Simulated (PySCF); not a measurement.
Here is a job for PySCF.
```python
from pyscf import gto, scf, dft

mol = gto.M(
    atom='''
O     0.027718    0.019393   -1.349441
Se    0.021737    0.067419    0.284319
''',
    basis='6-31g',
    charge=0,
    spin=2,
    verbose=4,
)

mf = dft.UKS(mol)
mf.xc = 'r2scan'
mf.kernel()
g = mf.nuc_grad_method()
grad = g.kernel()
```

Question: What dipole moment does R2SCAN/6-31G, gradient (PySCF) give?

Answer: 2.13 D

Question: Predict the Mulliken (on the basis functions themselves) charges in atom order from R2SCAN/6-31G, gradient.

Answer: O1 -0.46, Se2 0.46

Question: Estimate the total energy that R2SCAN/6-31G, gradient returns for this input.

Answer: -2476.2551 Eh

Question: Estimate the number of basis functions that R2SCAN/6-31G, gradient returns for this input.

Answer: 36

Question: Estimate the <S^2> that R2SCAN/6-31G, gradient returns for this input.

Answer: 2.005

These values belong to the state on which the SCF converged, which isn't shown to be the lowest.
